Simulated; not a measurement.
The gradient vanishes at this geometry of [InBr2]+ (point group D∞h).

```xyz
3

In     0.0002     0.0001     0.0001
Br    -0.1529     1.8708    -1.4441
Br     0.1528    -1.8708     1.4440
```
Charge +1, spin multiplicity 1.

Task: A frequency calculation with PBE/def2-TZVP with def2 ECPs, restricted follows. What does it show?

Result: Minimum. Harmonic wavenumbers (cm⁻¹): 64, 64, 220, 354.
